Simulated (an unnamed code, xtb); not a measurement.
# H5PSi3: which of two structures lies lower

We compare X, a singlet given by its coordinates, with Y, a singlet given by its coordinates. Both are isolated molecules in the gas phase, relaxed with B3LYP-D3(BJ)/def2-SVP.

X (Å):

```yaml
atoms:
  - { symbol: P, position_ang: [1.7148, -0.7083, 1.2332] }
  - { symbol: Si, position_ang: [1.2817, -1.0945, -0.7884] }
  - { symbol: Si, position_ang: [-0.4120, 0.1542, 1.2775] }
  - { symbol: Si, position_ang: [-0.8939, -0.2836, -1.0019] }
  - { symbol: H, position_ang: [2.2287, -1.7391, -1.7505] }
  - { symbol: H, position_ang: [-0.4320, 1.6042, 1.6366] }
  - { symbol: H, position_ang: [-1.3004, -0.5677, 2.2375] }
  - { symbol: H, position_ang: [-1.9460, -1.2989, -1.3083] }
  - { symbol: H, position_ang: [-1.0718, 0.8870, -1.9127] }
```

Close contacts (Å): P1–Si2 2.10, P1–Si3 2.30, Si2–Si4 2.33, Si3–Si4 2.37, Si2–H5 1.50, Si3–H6 1.49, Si3–H7 1.49, Si4–H8 1.49, Si4–H9 1.49.

Y (Å):

```yaml
atoms:
  - { symbol: P, position_ang: [-1.4544, 0.4463, 0.0729] }
  - { symbol: Si, position_ang: [0.5281, 0.6769, 1.1090] }
  - { symbol: Si, position_ang: [0.6876, -0.1630, -1.0083] }
  - { symbol: Si, position_ang: [-0.9842, -1.6559, -0.5723] }
  - { symbol: H, position_ang: [0.8723, 2.1023, 1.3480] }
  - { symbol: H, position_ang: [0.9461, -0.1918, 2.2434] }
  - { symbol: H, position_ang: [0.9252, 0.5930, -2.2710] }
  - { symbol: H, position_ang: [-1.8570, -2.1079, -1.6864] }
  - { symbol: H, position_ang: [-0.7131, -2.7514, 0.3987] }
```

Close contacts (Å): P1–Si2 2.25, P1–Si3 2.48, P1–Si4 2.25, Si2–Si3 2.28, Si3–Si4 2.28, Si2–H5 1.49, Si2–H6 1.49, Si3–H7 1.49, Si4–H8 1.49, Si4–H9 1.49.

Which of the two would you expect CCSD(T)/def2-SVP + ΔMP2/def2-TZVPP electronic energies to favour?

Not settled: CCSD(T)/def2-SVP + ΔMP2/def2-TZVPP gives E(Y) − E(X) = −1.33 kcal/mol, but this leans on the basis-set step: CCSD(T) alone gives +0.70 kcal/mol.

The same difference at several levels:

```
                             level               geometry  E(Y) − E(X) (kcal/mol)  departure from the last row (kcal/mol)  job, with rough time for the two
             B3LYP-D3(BJ)/def2-SVP  B3LYP-D3(BJ)/def2-SVP                     +1.86                                   +3.20                optimisation, 23 s
                       HF/def2-SVP  B3LYP-D3(BJ)/def2-SVP                     +2.52                                   +3.85           part of the CCSD(T) run
                      MP2/def2-SVP  B3LYP-D3(BJ)/def2-SVP                     −1.46                                   −0.12           part of the CCSD(T) run
                  CCSD(T)/def2-SVP  B3LYP-D3(BJ)/def2-SVP                     +0.70                                   +2.04                      single point
CCSD(T)/def2-SVP + ΔMP2/def2-TZVPP  B3LYP-D3(BJ)/def2-SVP                     −1.33                                                        single point, 19 s
```

B3LYP-D3(BJ)/def2-SVP, HF/def2-SVP, CCSD(T)/def2-SVP put the two in the other order. The largest departure from CCSD(T)/def2-SVP + ΔMP2/def2-TZVPP is that of HF/def2-SVP, 3.85 kcal/mol. Levels run at GFN2-xTB geometries aren't shown. The last row adds to CCSD(T) the change of the MP2 difference between the two basis sets, here −2.04 kcal/mol.

With harmonic frequencies from B3LYP-D3(BJ)/def2-SVP (ideal gas, rigid rotor, one conformer each, 400 K, 1 atm): the zero-point term adds +0.13 kcal/mol; ΔH is −1.22 and ΔG −0.80 kcal/mol.

The correlated steps freeze 20 core orbitals. Programs: unnamed code; the last row on 2 threads of Arm Neoverse V1 on a shared host.
